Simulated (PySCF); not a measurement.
# Input and output

[Ce(OCH3)3(H2O)]+ (singlet). PySCF 2.14.0, RHF HF, Ce lcecp-2-SVP with ECP46, O def2-SVP, C def2-SVP, H def2-SVP; non-relativistic Hamiltonian with scalar-relativistic core potentials where named; density fitting; no spin-orbit coupling. Purpose: level HF.

```python
mol = gto.M(atom='''
Ce    -0.18231     0.18231    -0.19406
O      0.98474     1.36664     0.96045
C      1.88902     1.96087     1.85749
H      2.62013     2.57456     1.30857
H      1.34887     2.60333     2.57006
H      2.43281     1.18773     2.42294
O     -1.36664    -0.98474     0.96045
C     -1.96087    -1.88902     1.85749
H     -2.57456    -2.62013     1.30857
H     -1.18773    -2.43281     2.42294
H     -2.60333    -1.34887     2.57006
O      1.00198    -1.00198    -1.32640
C      1.89871    -1.89871    -1.93134
H      1.82287    -1.82287    -3.02730
H      2.93306    -1.66623    -1.63300
H      1.66623    -2.93306    -1.63300
O     -1.64220     1.64220    -1.58331
H     -1.44207     2.53503    -1.90347
H     -2.53503     1.44207    -1.90347''',
    basis={'Ce': 'lcecp-2-SVP', 'O': 'def2-SVP', 'C': 'def2-SVP', 'H': 'def2-SVP'},
    ecp={'Ce': 'lcecp-2-SVP'},
    charge=1, spin=0)
mf = scf.RHF(mol)
mf = mf.density_fit()  # fitting sets: Ce AutoAux, O def2-universal-JKFIT, C def2-universal-JKFIT, H def2-universal-JKFIT
mf.conv_tol = 1e-08; mf.max_cycle = 55
mf.kernel(dm0)  # dm0: converged density of the relaxed state
mf.nuc_grad_method().kernel()
```

Run from Python with OMP_NUM_THREADS=4; the lines above give its settings. Where DIIS fails, smearing, a level shift and second-order steps follow.
It took 10 s on 4 threads of Arm Neoverse N1, on a shared host, from an already converged density.

The large-core potential holds the 4f shell empty.

Q: What are the Mulliken charges and spins?

A: 
```csv
atom,charge (e),spin (e)
Ce1,2.204,0.000
O2,-0.842,0.000
C3,0.258,0.000
H4,0.047,0.000
H5,0.048,0.000
H6,0.047,0.000
O7,-0.842,0.000
C8,0.258,0.000
H9,0.047,0.000
H10,0.047,0.000
H11,0.048,0.000
O12,-0.842,0.000
C13,0.257,0.000
H14,0.046,0.000
H15,0.048,0.000
H16,0.048,0.000
O17,-0.431,0.000
H18,0.278,0.000
H19,0.278,0.000
```

Q: What forces act on the atoms (eV/Å)?

A: 
```
Ce   0.08 -0.08  0.09
O    0.25  0.24  0.24
C    0.19  0.16  0.19
H   -0.29 -0.24  0.19
H    0.19 -0.25 -0.28
H   -0.22  0.28 -0.23
O   -0.24 -0.25  0.24
C   -0.16 -0.19  0.19
H    0.24  0.29  0.19
H   -0.28  0.22 -0.23
H    0.25 -0.19 -0.28
O    0.25 -0.25 -0.25
C    0.18 -0.18 -0.18
H    0.02 -0.02  0.42
H   -0.41 -0.07 -0.10
H    0.07  0.41 -0.10
O   -0.72  0.72 -0.67
H   -0.17 -0.77  0.28
H    0.77  0.17  0.28
```


The geometry was relaxed with PBE0 (Ce lcecp-2-SVP with ECP46, O def2-SVP, C def2-SVP, H def2-SVP).
